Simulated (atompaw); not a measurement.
**Plane-wave convergence, PAW (atompaw) potential for bromine (Br)**

* Element: Br (Z = 35)
* Generator: atompaw 4.2.0.5
* Type: PAW
* Functional: PBE
* Relativity: scalar-relativistic
* Frozen core: [Ar] 3d10
* Valence charge: 7
* Reference configuration: 4s2 4p3.5 (charge +1.5)
* Partial waves: 4s (bound): rc 1.50 bohr; 4s channel at -0.25 Ry: rc 1.85 bohr; 4p (bound): rc 1.85 bohr; 4p channel at -1.3 Ry: rc 1.85 bohr
* Local potential: ultrasoft scheme with l = 2 at 0.5 Ry, radius 1.75 bohr
* Core correction: smooth core density matched at 1.40 bohr
* Augmentation charge: besselshape compensation charge, radius 1.75 bohr; PAW radius 1.85 bohr; waves and projectors: custom rrkj vanderbiltortho

The pseudo-atom Hamiltonian at the reference potential is diagonalised in spherical Bessel functions j_l(qr) that vanish at 20 bohr, with q² up to the cutoff. All-electron valence levels (Ry): 4s -2.6451, 4p -1.6701.

Q: How do the lowest levels (Ry) of each channel move with the cutoff, and are there ghosts?

A:

```csv
cutoff (Ry),s #1,s #2,p #1,p #2,d #1,d #2,f #1,Σ f·Δε (mRy)
8,-2.6312,-0.6364,-1.6208,-0.4283,-0.5331,-0.2032,-0.1546,200.4
12,-2.6383,-0.6365,-1.6597,-0.4359,-0.5421,-0.2054,-0.1547,50.3
18,-2.6442,-0.6367,-1.6690,-0.4372,-0.5431,-0.2057,-0.1547,5.8
25,-2.6444,-0.6367,-1.6701,-0.4374,-0.5431,-0.2057,-0.1547,1.6
35,-2.6448,-0.6367,-1.6701,-0.4374,-0.5431,-0.2057,-0.1547,0.6
45,-2.6449,-0.6367,-1.6701,-0.4374,-0.5431,-0.2057,-0.1547,0.3
400,-2.6450,-0.6367,-1.6702,-0.4374,-0.5432,-0.2057,-0.1547,0.0
```

Result: no extra level below or beside the all-electron valence levels (s, p, d, f tested); 10 mRy is reached at 18 Ry and 1 mRy at 35 Ry.

The atompaw run behind this needed 6.6 s on one thread (processor not recorded).
